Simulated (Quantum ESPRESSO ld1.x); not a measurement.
Pa II, configuration [Rn] 5f2 7s1 6f1 (not the ground configuration).

Calculated with ld1.x of Quantum ESPRESSO 7.5: scalar-relativistic Kohn-Sham, LDA (Slater exchange, Perdew-Wang correlation), spin-polarised, spherical densities, point nucleus; open shells are filled with parallel spins first.

Energy parts (eV):
total: -739925.4
kinetic: 867137.3
electron-nucleus: -1869977.6
Hartree: 275128.4
exchange-correlation: -12213.4

Orbitals (lengths in bohr, moments of r in powers of bohr):
| orbital | occ. | eigenvalue (eV) | <1/r> | <r^2> |
|---|---|---|---|---|
| 1s up | 1 | -112981 | 120.6 | 0.0002697 |
| 1s down | 1 | -112981 | 120.6 | 0.0002697 |
| 2s up | 1 | -21045.8 | 28.39 | 0.004037 |
| 2s down | 1 | -21045.8 | 28.39 | 0.004037 |
| 2p up | 3 | -17547.3 | 23.81 | 0.003593 |
| 2p down | 3 | -17547.2 | 23.81 | 0.003593 |
| 3s up | 1 | -5300.55 | 10.47 | 0.02587 |
| 3s down | 1 | -5300.40 | 10.47 | 0.02587 |
| 3p up | 3 | -4327.25 | 9.177 | 0.02765 |
| 3p down | 3 | -4327.09 | 9.178 | 0.02765 |
| 3d up | 5 | -3470.03 | 8.529 | 0.02300 |
| 3d down | 5 | -3469.90 | 8.529 | 0.02300 |
| 4s up | 1 | -1347.44 | 4.564 | 0.1199 |
| 4s down | 1 | -1347.32 | 4.564 | 0.1199 |
| 4p up | 3 | -1029.47 | 4.021 | 0.1398 |
| 4p down | 3 | -1029.36 | 4.021 | 0.1398 |
| 4d up | 5 | -705.352 | 3.632 | 0.1528 |
| 4d down | 5 | -705.225 | 3.632 | 0.1528 |
| 4f up | 7 | -359.777 | 3.287 | 0.1540 |
| 4f down | 7 | -359.602 | 3.287 | 0.1539 |
| 5s up | 1 | -305.529 | 2.049 | 0.5194 |
| 5s down | 1 | -304.956 | 2.051 | 0.5185 |
| 5p up | 3 | -207.753 | 1.767 | 0.6626 |
| 5p down | 3 | -207.003 | 1.769 | 0.6611 |
| 5d up | 5 | -104.134 | 1.456 | 0.9361 |
| 5d down | 5 | -103.177 | 1.459 | 0.9335 |
| 5f up | 2 | -13.3714 | 0.8781 | 2.853 |
| 5f down | 0 | -12.2688 | 0.8772 | 2.868 |
| 6s up | 1 | -56.9883 | 0.8763 | 2.518 |
| 6s down | 1 | -55.8714 | 0.8746 | 2.524 |
| 6p up | 3 | -33.3533 | 0.7020 | 3.796 |
| 6p down | 3 | -32.3477 | 0.7005 | 3.801 |
| 6f up | 1 | -2.6634 | 0.1580 | 67.39 |
| 6f down | 0 | -2.1493 | 0.1372 | 86.76 |
| 7s up | 1 | -12.4851 | 0.3527 | 14.27 |
| 7s down | 0 | -11.4228 | 0.3512 | 14.50 |

The highest occupied level is 6f up at -2.663 eV. The configuration is held as typed, so some empty levels lie below it. Spin moment in Bohr magnetons: 4.

Timing: the run behind this took 1.1 s (wall time) on one thread (processor not recorded).
